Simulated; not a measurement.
Initial-state core-level shifts of the mendelevium ion Md+ when its valence configuration changes from [Rn] 5f13 7s1. Calculated with a radial shooting solver on a logarithmic mesh with Libxc functionals: scalar-relativistic Kohn-Sham, PBE, spin-polarised, spherical densities, finite nucleus; open shells are filled with parallel spins first (spin-orbit coupling, left out, can overturn this in heavy ions); Fermi nuclear charge, rms radius 5.89 fm (estimated from 0.836 A^(1/3) + 0.57 fm). Shifts are changes of the shell-averaged eigenvalues in eV (positive: less bound); the change of the density at the nucleus, which sets a Mossbauer isomer shift, is in e/bohr^3, on a base of 1.496e+07.

| valence | 2s | 2p | 4p | 6s | density at nucleus |
|---|---|---|---|---|---|
| 5f12 7s1 7p1 | -8.875 | -8.866 | -9.116 | -7.301 | +253 |
| 5f12 6d0.5 7s0.5 7p1 | -8.210 | -8.200 | -8.464 | -6.599 | +31 |
| 5f13 6d1 | +0.783 | +0.784 | +0.772 | +0.893 | -351 |
| 5f11 6d2 7s1 | -11.777 | -11.757 | -12.351 | -8.002 | +467 |
| 5f14 | +6.092 | +6.085 | +6.306 | +5.035 | -484 |
| 5f12 6d1.5 7s0.5 | -5.242 | -5.232 | -5.521 | -3.520 | +14 |
| 5f12 7s2 | -7.197 | -7.189 | -7.441 | -5.607 | +650 |
| 5f12 6d1 7s1 | -5.821 | -5.811 | -6.090 | -4.142 | +223 |
| 5f12.5 7s1 7p0.5 | -4.359 | -4.355 | -4.476 | -3.645 | +121 |

Run times: 10 timed runs behind this needed 0.38 to 0.41 s of wall time each (median 0.4 s), on one thread (processor not recorded).
